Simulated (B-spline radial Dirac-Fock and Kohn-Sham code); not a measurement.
## Fr⁴⁺: non-radiative channels of the 3p3/2 vacancy

System: Fr⁴⁺, [Xe] 4f14 5d10 6s2 6p3.

These are calculated numbers from a radial B-spline solver; the model is a relativistic independent-particle model: LDA orbitals of the hole state, radiative multipoles to third order, Auger rates from the Coulomb interaction with a continuum orbital, Dirac-Fock energies. Kinetic energies are configuration averages from the vacuum level; the two-hole energies are estimated from single-hole states.

| transition | kinetic energy (eV) | width (meV) | share (%) |
| --- | --- | --- | --- |
| M3-M5N5 | 0.98 | 937 | 8.8 |
| M3-M4N6 | 180.3 | 209 | 2.0 |
| M3-M4N7 | 186.3 | 301 | 2.8 |
| M3-M4O3 | 312.9 | 121 | 1.1 |
| M3-M5N6 | 313.6 | 2570 | 24.0 |
| M3-M5N7 | 322.8 | 3120 | 29.2 |
| M3-M5O1 | 353.4 | 264 | 2.5 |
| M3-M5O2 | – | 267 | 2.5 |
| M3-M5O3 | 448.1 | 304 | 2.8 |
| M3-M5O5 | 540.3 | 136 | 1.3 |
| M3-N3N3 | 1893.8 | 123 | 1.2 |
| M3-N3N4 | 2132.0 | 185 | 1.7 |
| M3-N3N5 | 2166.1 | 240 | 2.2 |
| M3-N3N6 | 2476.2 | 175 | 1.6 |
| M3-N3N7 | 2484.5 | 201 | 1.9 |
| M3-N6N7 | 3065.7 | 201 | 1.9 |

A dash stands for an energy that rests on an unreliable hole state.

Coster-Kronig rates are the weakest part of this model and often come out 1.5 to 2.5 times too large. Channels within a few eV of threshold rest on estimated energies and may be closed in reality. The listed channels hold 87 % of the non-radiative rate. Summed by principal shells, of 10.7 eV in all: MMN 66.7 %, MNN 16.1 %, MMO 12.3 %, MNO 3.2 %, MMP 1.2 %, MNP 0.2 %.
